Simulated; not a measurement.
Nudged elastic band run: BClFH$_{5}$N$_{2}$

Input file:

```yaml
crystal:
  periodic: [false, false, false]
  atoms:
    - { symbol: B, position_ang: [0.055569, -0.271859, 0.049191] }
    - { symbol: "N", position_ang: [-0.019325, 0.029256, 1.465558] }
    - { symbol: H, position_ang: [-0.853289, -0.297421, 1.938433] }
    - { symbol: H, position_ang: [0.801367, -0.144439, 2.032078] }
    - { symbol: "N", position_ang: [1.250992, -0.212001, -0.679203] }
    - { symbol: H, position_ang: [2.123592, 0.122861, -0.304915] }
    - { symbol: H, position_ang: [1.252444, -0.328453, -1.679978] }
    - { symbol: F, position_ang: [-1.089012, -0.582174, -0.575721] }
    - { symbol: Cl, position_ang: [-0.050872, 3.089541, 1.800109] }
    - { symbol: H, position_ang: [-0.090166, 1.756987, 1.625545] }
basis:
  gaussian: { orbitals: "6-31G*" }
hamiltonian:
  xc: pbe0
neb:
  order_check: false
  images: 9
  f_tol: 0.05
  max_iterations: 60
  final_atoms:
    - { symbol: B, position_ang: [0.10042003, 0.5917442, 0.12491431] }
    - { symbol: "N", position_ang: [-0.05244764, 0.15067883, 1.73175095] }
    - { symbol: H, position_ang: [-0.19939295, -0.85700503, 1.7804976] }
    - { symbol: H, position_ang: [0.80678715, 0.36965918, 2.23185794] }
    - { symbol: "N", position_ang: [1.24588166, -0.15987658, -0.4110503] }
    - { symbol: H, position_ang: [0.99782958, -0.67915932, -1.2451268] }
    - { symbol: H, position_ang: [2.0635217, 0.39928736, -0.617319] }
    - { symbol: F, position_ang: [-1.12540507, 0.26646197, -0.40071958] }
    - { symbol: Cl, position_ang: [0.37138476, 2.45183862, 0.28594572] }
    - { symbol: H, position_ang: [-0.82727922, 0.62866875, 2.19034615] }
  initial_path:
    images:
      - { positions_ang: [[0.055569, -0.271859, 0.049191], [-0.019325, 0.029256, 1.465558], [-0.853289, -0.297421, 1.938433], [0.801367, -0.144439, 2.032078], [1.250992, -0.212001, -0.679203], [2.123592, 0.122861, -0.304915], [1.252444, -0.328453, -1.679978], [-1.089012, -0.582174, -0.575721], [-0.050872, 3.089541, 1.800109], [-0.090166, 1.756987, 1.625545]] }
      - { positions_ang: [[0.04205652, -0.2196746, 0.04208191], [-0.01219494, 0.03130365, 1.55499941], [-0.85377316, -0.27939567, 2.04325992], [0.82192545, -0.05266756, 2.11015664], [1.26449749, -0.17906426, -0.69947992], [2.0530404, -0.09711306, -0.4468442], [1.357184, -0.09126344, -1.56193597], [-1.10415547, -0.46873756, -0.58644955], [-0.09046978, 2.87990616, 1.56890606], [-0.09681054, 1.63900433, 1.64640271]] }
      - { positions_ang: [[0.02854405, -0.16749021, 0.03497282], [-0.00506487, 0.03335131, 1.64444081], [-0.85425731, -0.26137033, 2.14808684], [0.84248391, 0.03910389, 2.18823528], [1.27800299, -0.14612752, -0.71975685], [1.9824888, -0.31708713, -0.5887734], [1.46192401, 0.14592612, -1.44389393], [-1.11929893, -0.35530112, -0.59717811], [-0.13006756, 2.67027133, 1.33770312], [-0.10345508, 1.52102167, 1.66726041]] }
      - { positions_ang: [[0.01503157, -0.11530581, 0.02786374], [0.00206519, 0.03539896, 1.73388222], [-0.85474147, -0.243345, 2.25291376], [0.86304236, 0.13087533, 2.26631392], [1.29150848, -0.11319078, -0.74003377], [1.9119372, -0.53706119, -0.73070259], [1.56666401, 0.38311569, -1.3258519], [-1.1344424, -0.24186469, -0.60790666], [-0.16966533, 2.46063649, 1.10650017], [-0.11009962, 1.403039, 1.68811812]] }
      - { positions_ang: [[0.0015191, -0.06312142, 0.02075465], [0.00919525, 0.03744661, 1.82332362], [-0.85522562, -0.22531966, 2.35774068], [0.88360081, 0.22264677, 2.34439257], [1.30501397, -0.08025405, -0.76031069], [1.8413856, -0.75703525, -0.87263179], [1.67140402, 0.62030525, -1.20780987], [-1.14958586, -0.12842825, -0.61863521], [-0.20926311, 2.25100165, 0.87529723], [-0.11674416, 1.28505634, 1.70897582]] }
      - { positions_ang: [[-0.01199338, -0.01093702, 0.01364556], [0.01632532, 0.03949427, 1.91276503], [-0.85570978, -0.20729433, 2.4625676], [0.90415927, 0.31441822, 2.42247121], [1.31851946, -0.04731731, -0.78058762], [1.770834, -0.97700931, -1.01456099], [1.77614402, 0.85749481, -1.08976784], [-1.16472933, -0.01499181, -0.62936377], [-0.24886089, 2.04136682, 0.64409429], [-0.1233887, 1.16707367, 1.72983353]] }
      - { positions_ang: [[0.0104893, 0.10959922, 0.03589931], [0.00257073, 0.06173118, 1.87656221], [-0.72444641, -0.33723647, 2.3261536], [0.88468484, 0.32546641, 2.38434855], [1.3039919, -0.06982916, -0.70668015], [1.61623312, -0.91743931, -1.06067415], [1.83361956, 0.76585332, -0.99527807], [-1.15686448, 0.04129894, -0.58363493], [-0.12481176, 2.12346118, 0.57246458], [-0.2641668, 1.05939269, 1.82193605]] }
      - { positions_ang: [[0.03297198, 0.23013547, 0.05815306], [-0.01118387, 0.08396809, 1.84035939], [-0.59318305, -0.46717861, 2.1897396], [0.86521042, 0.3365146, 2.3462259], [1.28946434, -0.09234101, -0.63277269], [1.46163224, -0.85786931, -1.10678731], [1.89109509, 0.67421183, -0.9007883], [-1.14899963, 0.0975897, -0.53790609], [-0.00076263, 2.20555554, 0.50083486], [-0.40494491, 0.9517117, 1.91403858]] }
      - { positions_ang: [[0.05545467, 0.35067171, 0.08040681], [-0.02493846, 0.10620501, 1.80415658], [-0.46191968, -0.59712075, 2.0533256], [0.845736, 0.3475628, 2.30810325], [1.27493678, -0.11485287, -0.55886523], [1.30703135, -0.79829931, -1.15290047], [1.94857063, 0.58257034, -0.80629853], [-1.14113477, 0.15388046, -0.49217725], [0.1232865, 2.2876499, 0.42920515], [-0.54572301, 0.84403072, 2.0061411]] }
      - { positions_ang: [[0.07793735, 0.47120795, 0.10266056], [-0.03869305, 0.12844192, 1.76795376], [-0.33065631, -0.72706289, 1.9169116], [0.82626157, 0.35861099, 2.2699806], [1.26040922, -0.13736472, -0.48495776], [1.15243047, -0.73872931, -1.19901364], [2.00604616, 0.49092885, -0.71180877], [-1.13326992, 0.21017122, -0.44644842], [0.24733563, 2.36974426, 0.35757544], [-0.68650111, 0.73634974, 2.09824362]] }
      - { positions_ang: [[0.10042003, 0.5917442, 0.12491431], [-0.05244764, 0.15067883, 1.73175095], [-0.19939295, -0.85700503, 1.7804976], [0.80678715, 0.36965918, 2.23185794], [1.24588166, -0.15987658, -0.4110503], [0.99782958, -0.67915932, -1.2451268], [2.0635217, 0.39928736, -0.617319], [-1.12540507, 0.26646197, -0.40071958], [0.37138476, 2.45183862, 0.28594572], [-0.82727922, 0.62866875, 2.19034615]] }
```

Launched with:

```bash
$ dft run input.yaml --threads 2 --pin off --max-ram 3072MiB --backend cpu --events-out ev --progress --plain --runs-dir out
```

Output, in part (warnings, iteration lines, the closing report on the highest movable image, with atoms numbered from 0):

```
NEB end point (image 0): max|allowed force component| = 2.602e-2 eV/Å (the criterion of neb.relax_end_points is 1.000e-2)
NEB end point (image 10): max|allowed force component| = 7.401e-3 eV/Å (the criterion of neb.relax_end_points is 1.000e-2)
NEB iter   1: max|band force component| = 3.440e1 eV/Å  barrier→ = 7.4445 eV  barrier← = 7.7366 eV  Δτ_max = 0.2000 Å  (284 SCF iters)
NEB iter   2: max|band force component| = 3.695e0 eV/Å  barrier→ = 2.4413 eV  barrier← = 2.7334 eV  Δτ_max = 0.2000 Å  (265 SCF iters)
NEB iter   3: max|band force component| = 1.998e0 eV/Å  barrier→ = 1.3637 eV  barrier← = 1.6558 eV  Δτ_max = 0.2000 Å  (259 SCF iters)
NEB iter   4: max|band force component| = 1.149e0 eV/Å  barrier→ = 0.9405 eV  barrier← = 1.2326 eV  Δτ_max = 0.1992 Å  (247 SCF iters)
NEB iter   5: max|band force component| = 6.918e-1 eV/Å  barrier→ = 0.8165 eV  barrier← = 1.1086 eV  Δτ_max = 0.1149 Å  (249 SCF iters)
NEB iter   6: max|band force component| = 6.296e-1 eV/Å  barrier→ = 0.8650 eV  barrier← = 1.1571 eV  Δτ_max = 0.1489 Å  (249 SCF iters)
NEB iter   7: max|band force component| = 1.913e0 eV/Å  barrier→ = 0.9960 eV  barrier← = 1.2882 eV  Δτ_max = 0.0752 Å  (253 SCF iters)
NEB iter   8: max|band force component| = 7.708e-1 eV/Å  barrier→ = 0.9288 eV  barrier← = 1.2210 eV  CI = image 4  Δτ_max = 0.1494 Å  (246 SCF iters)
NEB iter   9: max|band force component| = 8.993e-1 eV/Å  barrier→ = 0.8277 eV  barrier← = 1.1198 eV  CI = image 4  Δτ_max = 0.0755 Å  (250 SCF iters)
NEB iter  10: max|band force component| = 8.062e-1 eV/Å  barrier→ = 0.7735 eV  barrier← = 1.0656 eV  CI = image 4  Δτ_max = 0.1499 Å  (245 SCF iters)
NEB iter  11: max|band force component| = 8.021e-1 eV/Å  barrier→ = 0.6785 eV  barrier← = 0.9707 eV  CI = image 4  Δτ_max = 0.1508 Å  (249 SCF iters)
NEB iter  12: max|band force component| = 5.234e-1 eV/Å  barrier→ = 0.6208 eV  barrier← = 0.9130 eV  CI = image 4  Δτ_max = 0.1499 Å  (244 SCF iters)
NEB iter  13: max|band force component| = 1.220e0 eV/Å  barrier→ = 0.5575 eV  barrier← = 0.8496 eV  CI = image 4  Δτ_max = 0.0758 Å  (249 SCF iters)
NEB iter  14: max|band force component| = 4.844e-1 eV/Å  barrier→ = 0.5303 eV  barrier← = 0.8225 eV  CI = image 4  Δτ_max = 0.1509 Å  (247 SCF iters)
NEB iter  15: max|band force component| = 5.096e-1 eV/Å  barrier→ = 0.4812 eV  barrier← = 0.7733 eV  CI = image 4  Δτ_max = 0.1509 Å  (250 SCF iters)
NEB iter  16: max|band force component| = 3.232e-1 eV/Å  barrier→ = 0.4520 eV  barrier← = 0.7442 eV  CI = image 4  Δτ_max = 0.1496 Å  (247 SCF iters)
NEB iter  17: max|band force component| = 2.817e-1 eV/Å  barrier→ = 0.4525 eV  barrier← = 0.7446 eV  CI = image 4  Δτ_max = 0.1494 Å  (250 SCF iters)
NEB iter  18: max|band force component| = 4.012e-1 eV/Å  barrier→ = 0.4513 eV  barrier← = 0.7434 eV  CI = image 4  Δτ_max = 0.0739 Å  (248 SCF iters)
NEB iter  19: max|band force component| = 5.356e-1 eV/Å  barrier→ = 0.4491 eV  barrier← = 0.7412 eV  CI = image 4  Δτ_max = 0.0369 Å  (249 SCF iters)
NEB iter  20: max|band force component| = 5.423e-1 eV/Å  barrier→ = 0.4489 eV  barrier← = 0.7410 eV  CI = image 4  Δτ_max = 0.0744 Å  (243 SCF iters)
NEB iter  21: max|band force component| = 3.660e-1 eV/Å  barrier→ = 0.4486 eV  barrier← = 0.7408 eV  CI = image 4  Δτ_max = 0.1476 Å  (229 SCF iters)
NEB iter  22: max|band force component| = 2.731e-1 eV/Å  barrier→ = 0.4485 eV  barrier← = 0.7406 eV  CI = image 4  Δτ_max = 0.1474 Å  (222 SCF iters)
NEB iter  23: max|band force component| = 4.676e-1 eV/Å  barrier→ = 0.4484 eV  barrier← = 0.7405 eV  CI = image 4  Δτ_max = 0.0739 Å  (231 SCF iters)
NEB iter  24: max|band force component| = 3.649e-1 eV/Å  barrier→ = 0.4484 eV  barrier← = 0.7405 eV  CI = image 4  Δτ_max = 0.0736 Å  (224 SCF iters)
NEB iter  25: max|band force component| = 4.521e-1 eV/Å  barrier→ = 0.4484 eV  barrier← = 0.7405 eV  CI = image 4  Δτ_max = 0.1466 Å  (218 SCF iters)
NEB iter  26: max|band force component| = 4.481e-1 eV/Å  barrier→ = 0.4484 eV  barrier← = 0.7405 eV  CI = image 4  Δτ_max = 0.1458 Å  (218 SCF iters)
NEB iter  27: max|band force component| = 6.275e-1 eV/Å  barrier→ = 0.4484 eV  barrier← = 0.7405 eV  CI = image 4  Δτ_max = 0.0742 Å  (211 SCF iters)
NEB iter  28: max|band force component| = 2.412e-1 eV/Å  barrier→ = 0.4484 eV  barrier← = 0.7405 eV  CI = image 4  Δτ_max = 0.0433 Å  (213 SCF iters)
NEB iter  29: max|band force component| = 1.400e-1 eV/Å  barrier→ = 0.4484 eV  barrier← = 0.7405 eV  CI = image 4  Δτ_max = 0.0096 Å  (189 SCF iters)
NEB iter  30: max|band force component| = 5.776e-2 eV/Å  barrier→ = 0.4484 eV  barrier← = 0.7405 eV  CI = image 4  Δτ_max = 0.0297 Å  (180 SCF iters)
NEB iter  31: max|band force component| = 3.238e-2 eV/Å  barrier→ = 0.4484 eV  barrier← = 0.7405 eV  CI = image 4  Δτ_max = 0.0000 Å  (435 SCF iters)
Total energy: -18969.23082403 eV, -697.1063749767 hartree
Atom 0 at     0.014965     0.069981     0.101788 Å, force     0.000167     0.000497     0.000079 eV/Å
Atom 1 at    -0.004288     0.044509     1.651674 Å, force    -0.000212    -0.000811     0.000130 eV/Å
Atom 2 at    -0.884468    -0.309835     2.024585 Å, force     0.000039    -0.000171     0.000012 eV/Å
Atom 3 at     0.778975    -0.442421     2.084404 Å, force     0.000045    -0.000035     0.000018 eV/Å
Atom 4 at     1.229090    -0.127237    -0.562957 Å, force    -0.000073    -0.000372    -0.000259 eV/Å
Atom 5 at     2.071278     0.280294    -0.181620 Å, force    -0.000126     0.000093     0.000126 eV/Å
Atom 6 at     1.211284    -0.052824    -1.571030 Å, force     0.000148    -0.000022     0.000015 eV/Å
Atom 7 at    -1.172009    -0.118919    -0.456982 Å, force    -0.000081    -0.000134     0.000075 eV/Å
Atom 8 at     0.085266     2.689283     0.782878 Å, force     0.000016     0.000796    -0.000228 eV/Å
Atom 9 at     0.051208     1.129466     1.798357 Å, force     0.000078     0.000156     0.000032 eV/Å
Dipole moment:     0.353180    -1.440113     0.408884 e Å
```

It converged. The profile has 2 maxima (images 4, 8) with wells between them (image 7): this band takes more than one step, which may be the mechanism or a detour left from its start path. A vibrational analysis at the climbing image gives one clearly imaginary mode, 253i cm⁻¹: a first-order saddle point. The orbitals stay closed-shell, which can raise the energy where a bond breaks towards radicals; this wasn't checked here.

Final band (atoms are numbered from 1 in the order of the input):

```tsv
image	path coordinate (Å)	energy (eV)	Cl9–H10 (Å)	B1–Cl9 (Å)	N2–H10 (Å)
0	0.00	0.00	1.34	3.79	1.74
1	0.44	0.01	1.34	3.60	1.74
2	0.88	0.06	1.35	3.32	1.69
3	1.32	0.29	1.49	2.97	1.40
4	1.76	0.45	1.86	2.71	1.10
5	2.81	-0.22	2.54	1.92	1.02
6	3.86	-0.26	2.70	1.89	1.02
7	4.91	-0.26	2.89	1.91	1.02
8	5.96	0.05	2.77	1.90	1.02
9	7.01	-0.20	2.86	1.87	1.02
10	8.07	-0.29	2.90	1.89	1.02
```

The run took 9.3 min on 2 threads of Intel(R) Xeon(R) Platinum 8488C (Sapphire Rapids), on a shared host, peak memory 0.21 GiB.
